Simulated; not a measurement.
Consider the ligand exchange at a B–C bond: `BC#CC` + `C=CCN` → `BNCC=C` + `C#CC`.

Isolated molecules relaxed with PBE0-D4/def2-TZVP; ΔE leaves out vibrations. CCSD(T)/CBS is the MP2 limit (def2-TZVPP, def2-QZVPP) plus CCSD(T) − MP2 in def2-TZVPP, frozen cores. This one scheme is used for every species. Functionals use def2-TZVPP. B3LYP here is the variant with VWN-RPA as its local correlation; programs differ in this. One conformer a species, not always the lowest.

`BC#CC`:

Cartesian coordinates in Å:
```
B -1.479 -0.062 -1.770
C -0.521 -0.030 -0.625
C 0.256 -0.003 0.306
C 1.181 0.041 1.415
H -1.131 0.303 -2.854
H -2.597 -0.450 -1.607
H 1.239 1.062 1.804
H 2.187 -0.249 1.100
H 0.865 -0.613 2.232
```

`C=CCN`:

```xyz
11

C     0.728   -1.271   -1.148
C    -0.112   -0.343   -0.718
C     0.173    0.628    0.379
N    -0.845    0.548    1.422
H     0.472   -1.936   -1.965
H     1.707   -1.400   -0.697
H    -1.088   -0.248   -1.193
H     0.260    1.635   -0.065
H     1.144    0.394    0.825
H    -0.679    1.254    2.128
H    -1.760    0.739    1.031
```

`BNCC=C`:

```xyz
13

B     0.218    2.121    1.102
N     0.501    0.809    0.763
C    -0.447   -0.217    0.378
C    -0.202   -0.717   -1.010
C     0.050   -1.981   -1.314
H     1.122    2.853    1.383
H    -0.925    2.482    1.105
H     1.460    0.494    0.740
H    -1.445    0.226    0.448
H    -0.412   -1.058    1.080
H    -0.228    0.038   -1.794
H     0.089   -2.748   -0.545
H     0.220   -2.300   -2.335
```

`C#CC`:

```xyz
7

C    -0.605   -1.433   -0.686
C    -0.178   -0.422   -0.202
C     0.338    0.800    0.383
H    -0.984   -2.330   -1.115
H     0.872    1.393   -0.363
H    -0.473    1.413    0.784
H     1.030    0.579    1.199
```

CCSD(T)/CBS gives -25.1 kcal/mol.

**Question.** Another level gave -25.2 kcal/mol. Which?
A. ωB97M-V/def2-TZVPP
B. revPBE/def2-TZVPP
C. LDA (SPW92)/def2-TZVPP
D. B3LYP-D4/def2-TZVPP

**Answer.** A. ωB97M-V -25.2, LDA (SPW92) -26.3, B3LYP-D4 -24.0, revPBE -21.7 kcal/mol.

Largest T1 diagnostic among the species: 0.013.

From BLYP to BHLYP (50 % exact exchange), in def2-TZVPP and without D4, ΔE moves by −1.1 kcal/mol. Leaving LDA and LC-ωPBE aside and taking each functional with its dispersion term where it has one, the values, not all of them listed here, spread over 4.1 kcal/mol, from CAM-B3LYP-D4 to B97M-V. LDA lies −3.3 kcal/mol from PBE without D4.

CCSD(T)/CBS has its own doubt, a few kJ/mol and more with outer-core shells, so smaller differences from it don't rank the levels.

Wall times of runs on species here (7 to 13 atoms): LC-wPBE/def2-TZVPP single point (3 runs), 0.75 to 2.5 s each; CAM-B3LYP-D4/def2-TZVPP single point (4 runs), 0.85 to 3.3 s each; B97M-V/def2-TZVPP single point (4 runs), 2.2 to 9.5 s each; wB97M-V/def2-TZVPP single point (4 runs), 2.6 to 11 s each; MP2/def2-QZVPP single point (3 runs), 6 to 28 s each; PBE0-D4/def2-TZVP vibrational analysis (4 runs), 21 s to 2.8 min each. They ran on 2 to 4 threads of AMD EPYC 9R45 or Arm Neoverse V1 (where recorded). Some hosts were shared, so the times are rough. The program was a development build.
